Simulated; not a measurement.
Species: neutral neon. Configuration: [Ne] (the NIST ground configuration). All-electron calculation, scalar-relativistic Kohn-Sham, SCAN, spin-polarised, spherical densities, finite nucleus; meta-GGA in the generalised Kohn-Sham scheme; Fermi nuclear charge, rms radius 3.0055 fm. Program: a radial shooting solver on a logarithmic mesh with Libxc functionals.

Normalised radial functions P(r) = r R(r), r in bohr:

```
   r/bohr * 1s, o 2s, + 2p (the largest magnitude, 2.26, reaches the edge; | marks zero, & curves that meet)
 0.009409                             +o    *
  0.01044                             + o    *
  0.01159                             + o     *
  0.01285                             + o     *
  0.01438                             + o      *
  0.01595                             + o       *
   0.0177                             +  o       *
  0.01964                             +  o        *
   0.0218                             +  o         *
  0.02418                             +  o          *
  0.02705                             +   o          *
  0.03002                             +   o           *
  0.03331                             +   o            *
  0.03696                             +   o              *
  0.04101                             +    o              *
   0.0455                             |+   o               *
  0.05049                             |+   o                *
  0.05647                             |+   o                 *
  0.06266                             |+    o                 *
  0.06953                             |+    o                  *
  0.07715                             |+    o                   *
   0.0856                             | +   o                    *
  0.09498                             | +   o                    *
   0.1062                             | +  o                     *
   0.1179                             |  + o                     *
   0.1308                             |  + o                    *
   0.1451                             |   &                    *
    0.161                             |  o+                   *
   0.1787                             | o  +                 *
   0.1999                             |o   +               *
   0.2218                             o     +            *
   0.2461                           o |      +        *
   0.2731                          o  |       +     *
    0.303                        o    |       +   *
   0.3362                       o     |        +*
    0.376                     o       |      *  +
   0.4173                    o        |     *   +
    0.463                  o          |   *      +
   0.5137                 o           |  *       +
     0.57                 o           | *        +
   0.6325                o            |*          +
   0.7018                o            |*         +
    0.785                o            *          +
   0.8711                 o           *          +
   0.9665                  o          *         +
    1.072                   o         *        +
     1.19                    o        *        +
     1.32                     o       *       +
    1.477                       o     *      +
    1.639                        o    *     +
    1.818                         o   *    +
    2.018                          o  *   +
    2.239                           o *  +
    2.484                            o* +
    2.779                            o* +
    3.083                            o*+
    3.421                             &+
    3.796                             &+
```

1s: eigenvalue -837.75 eV, 0 radial nodes, <r> = 0.158 bohr, 90 % of the charge inside 0.282 bohr. 2s: eigenvalue -38.491 eV, 1 radial node at r = 0.218 bohr, <r> = 0.895 bohr, 90 % of the charge inside 1.44 bohr. 2p: eigenvalue -13.979 eV, 0 radial nodes, <r> = 0.973 bohr, 90 % of the charge inside 1.72 bohr.

The calculation behind this took 0.2 s on one thread of Intel Xeon Platinum 8259CL. The host was shared, so the time is rough.
